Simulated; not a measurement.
`C=[CH][Al]([F])[F]` + `OCC(F)(F)F` → `[F][Al]([F])[O]CC(F)(F)F` + `C=C`  (ligand exchange at the Al–C bond)

Computed with an electronic-structure code on PBE0-D4/def2-TZVP structures; ΔE is electronic, products minus reactants. CBS: MP2 limit from def2 TZ/QZ plus the TZ coupled-cluster correction, frozen cores. This one scheme is used for every species. DFT in def2-TZVPP. HSE06 is defined as in plane-wave codes. Each species was taken in one conformer, which may not be the lowest. Close contacts that the SMILES don't draw, and that count in the energies: F···Al 2.03 Å in `[F][Al]([F])[O]CC(F)(F)F`.

`C=[CH][Al]([F])[F]`:

```xyz
8

C     0.896   -0.228    1.051
C     0.519   -0.407   -0.217
Al   -1.084    0.406   -0.880
F    -1.599    0.225   -2.428
F    -2.003    1.330    0.122
H     0.317    0.375    1.745
H     1.800   -0.676    1.458
H     1.153   -1.025   -0.850
```

`OCC(F)(F)F`:

Z-matrix (Å, degrees):
```
C
C 1 1.515
O 1 1.395 2 112.2
H 1 1.091 2 107.8 3 -118.5
H 1 1.097 2 107.1 3 124.9
F 2 1.345 1 110.7 3 -58.4
F 2 1.332 1 112.6 3 61.7
F 2 1.338 1 110.5 3 -177.5
H 3 0.962 1 108.8 2 63.6
```

`[F][Al]([F])[O]CC(F)(F)F`:

```xyz
11

F    -0.573   -2.900    0.182
Al   -1.007   -1.346    0.458
F    -1.937   -1.013    1.768
O    -0.989   -0.237   -0.857
C    -0.219    0.899   -0.713
C     1.066    0.543    0.015
F     1.633    1.532    0.666
F     0.708   -0.419    1.013
F     1.967   -0.067   -0.723
H     0.065    1.321   -1.683
H    -0.713    1.686   -0.126
```

`C=C`:

Cartesian coordinates in Å:
```
C 0.232 -0.569 0.244
C -0.232 0.569 -0.244
H 0.694 -0.623 1.223
H 0.170 -1.496 -0.317
H -0.694 0.623 -1.223
H -0.170 1.496 0.317
```

```json
{"level": "PBE0-D4", "ΔE (kJ/mol)": "-119.4"}
{"level": "r2SCAN0-D4", "ΔE (kJ/mol)": "-132.2"}
{"level": "HSE06-D4", "ΔE (kJ/mol)": "-118.8"}
{"level": "CCSD/def2-SVP", "ΔE (kJ/mol)": "-137.9"}
{"level": "HF/def2-TZVPP", "ΔE (kJ/mol)": "-127.3"}
{"level": "HF/def2-QZVPP", "ΔE (kJ/mol)": "-130.3"}
{"level": "SCS-MP2/def2-QZVPP", "ΔE (kJ/mol)": "-130.4"}
{"level": "HF/CBS(def2)", "ΔE (kJ/mol)": "-130.7"}
```

Q: What does CCSD(T)/CBS give? (Estimate.)

A: Computed: -129.9 kJ/mol. The listed levels differ from it by 10.5, -2.3, 11.1, -8.0, 2.6, -0.4, -0.5, -0.8 kJ/mol.

Largest T1 diagnostic among the species: 0.013.

From BLYP to BHLYP (50 % exact exchange), in def2-TZVPP and without D4, ΔE moves by −12.3 kJ/mol. The D4 term adds −4.8 kJ/mol with B3LYP and −2.8 kJ/mol with PBE0; it sums over pairs of atoms, weighted by their polarisabilities, and B3LYP, whose exchange is more repulsive, gets the larger term. At CCSD(T), def2-SVP lies −8.8 kJ/mol from the extrapolated value and def2-TZVPP +0.9 kJ/mol.

B3LYP here is the variant with VWN-RPA as its local correlation; programs differ in this.

CCSD(T)/CBS has its own doubt, a few kJ/mol and more with outer-core shells, so smaller differences from it don't rank the levels.

Wall-clock times of runs on species here (6 to 11 atoms): PBE0-D4/def2-TZVPP single point (4 runs), 0.5 to 13 s each on 2 to 4 threads, plus one NVIDIA H100 GPU for one of the runs; HSE06-D4/def2-TZVPP single point, 3.3 s on 2 threads; r2SCAN0-D4/def2-TZVPP single point (4 runs), 1 to 14 s each on 2 to 4 threads, plus one NVIDIA H100 GPU for one of the runs; MP2/def2-QZVPP single point (3 runs), 5.5 to 20 s each on 2 to 4 threads, plus one NVIDIA H100 GPU for one of the runs; PBE0-D4/def2-TZVP relaxation (4 runs), 2.9 to 42 s each on 2 to 4 threads, plus one NVIDIA H100 GPU for one of the runs; PBE0-D4/def2-TZVP vibrational analysis (3 runs), 12 s to 1.9 min each on 2 to 4 threads. They ran on AMD EPYC 7R13 or AMD EPYC 9R45 (where recorded). Some hosts and some GPUs were shared, and the program was a development build.
